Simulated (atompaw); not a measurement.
## Plane-wave convergence, PAW (atompaw) potential for chromium

* Element: Cr (Z = 24)
* Generator: atompaw 4.2.0.5
* Type: PAW
* Functional: PBE
* Relativity: scalar-relativistic
* Frozen core: [Ne]
* Valence charge: 14
* Reference configuration: 3s2 3p6 3d4 4s0 4p0 (charge +2)
* Partial waves: 3s (bound); 4s (bound, empty); 3p (bound); 4p (bound, empty); 3d (bound); 3d channel at -1.2 Ry
* Local potential: vpsmatchnc scheme with l = 3 at 0 Ry, radius 1.50 bohr
* Core correction: smooth core density matched at 1.75 bohr
* Augmentation charge: sinc compensation charge, radius 1.80 bohr; PAW radius 1.90 bohr; waves and projectors: bloechl

The pseudo-atom Hamiltonian at the reference potential is diagonalised in spherical Bessel functions j_l(qr) that vanish at 20 bohr, with q² up to the cutoff. All-electron valence levels (Ry): 3s -6.9932, 4s -1.3700, 3p -4.8847, 4p -0.9886, 3d -1.6799.

Question: How do the lowest levels (Ry) of each channel move with the cutoff, and are there ghosts?

Answer:

```
cutoff (Ry)     s #1     s #2     s #3     p #1     p #2     p #3     d #1     d #2     f #1     f #2  Σ f·Δε (mRy)
          8  -1.6021  -0.6141  -0.3126  -1.9274  -0.6386  -0.3090  -0.9488  -0.3920  -0.2799  -0.1592       31450.4
         12  -1.9232  -0.9532  -0.4525  -2.2888  -0.7159  -0.3330  -1.2342  -0.4492  -0.2801  -0.1595       27498.4
         21  -4.5401  -1.3209  -0.5132  -3.2954  -0.8612  -0.3745  -1.5673  -0.4931  -0.2802  -0.1596       14892.2
         30  -5.7551  -1.3458  -0.5182  -4.1061  -0.9327  -0.3939  -1.6456  -0.5009  -0.2803  -0.1597        7284.6
         40  -6.5092  -1.3603  -0.5219  -4.5137  -0.9618  -0.4018  -1.6715  -0.5030  -0.2803  -0.1597        3227.4
         50  -6.7987  -1.3664  -0.5236  -4.7279  -0.9769  -0.4060  -1.6767  -0.5032  -0.2803  -0.1597        1342.9
         70  -6.9567  -1.3694  -0.5246  -4.8533  -0.9862  -0.4086  -1.6788  -0.5033  -0.2803  -0.1597         266.1
         90  -6.9860  -1.3699  -0.5247  -4.8783  -0.9881  -0.4092  -1.6793  -0.5041  -0.2803  -0.1597          55.5
        110  -6.9915  -1.3700  -0.5248  -4.8835  -0.9885  -0.4093  -1.6796  -0.5065  -0.2803  -0.1597          11.7
        160  -6.9931  -1.3700  -0.5248  -4.8847  -0.9886  -0.4093  -1.6799  -0.5128  -0.2803  -0.1597           0.3
        200  -6.9932  -1.3700  -0.5248  -4.8847  -0.9886  -0.4093  -1.6799  -0.5134  -0.2803  -0.1597           0.0
        400  -6.9932  -1.3700  -0.5248  -4.8847  -0.9886  -0.4093  -1.6799  -0.5135  -0.2803  -0.1597           0.0
```

Result: no extra level below or beside the all-electron valence levels (s, p, d, f tested); 10 mRy is reached at 120 Ry and 1 mRy at 160 Ry.

Time and hardware: the atompaw run behind this needed 2.8 s on one thread (processor not recorded).
